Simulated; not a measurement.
Isolated molecules relaxed with PBE0-D4/def2-TZVP; ΔE leaves out vibrations. CBS: MP2 limit from def2 TZ/QZ plus the TZ coupled-cluster correction, frozen cores. This one scheme is used for every species. Functionals use def2-TZVPP. Each species was taken in one conformer, which may not be the lowest.

Consider the formal hydrolysis of a B–C bond: `COB(F)[CH2][AlH2]` + H₂O → `COB(O)F` + `[CH3][AlH2]`.

```json
{"level": "PBE-D4", "ΔE (eV)": "-0.96"}
{"level": "r2SCAN-D4", "ΔE (eV)": "-1.04"}
```

(1) What does CCSD(T)/CBS give? (Best estimate.)

Largest T1 diagnostic among the species: 0.012.

Results:

(1) The program gave: -0.98 eV. The listed levels differ from it by 0.02, -0.06 eV.

The D4 term adds +0.09 eV with B3LYP and +0.05 eV with PBE0; it sums over pairs of atoms, weighted by their polarisabilities, and B3LYP, whose exchange is more repulsive, gets the larger term. In def2-TZVPP, CCSD(T) changes the Hartree–Fock value by +0.27 eV (the triples alone add +0.04 eV) and MP2 changes it by +0.29 eV.

B3LYP here is the variant with VWN-RPA as its local correlation; programs differ in this.

CCSD(T)/CBS has its own doubt, a few kJ/mol and more with outer-core shells, so smaller differences from it don't rank the levels.

Wall times of runs on species here (3 to 13 atoms): PBE-D4/def2-TZVPP single point (4 runs), 0.25 to 4.3 s each; CCSD(T)/def2-TZVPP single point (4 runs), 0.3 s to 18 min each. They ran on 2 to 4 threads of Arm Neoverse V1 (where recorded). Some hosts were shared, and the program was a development build.
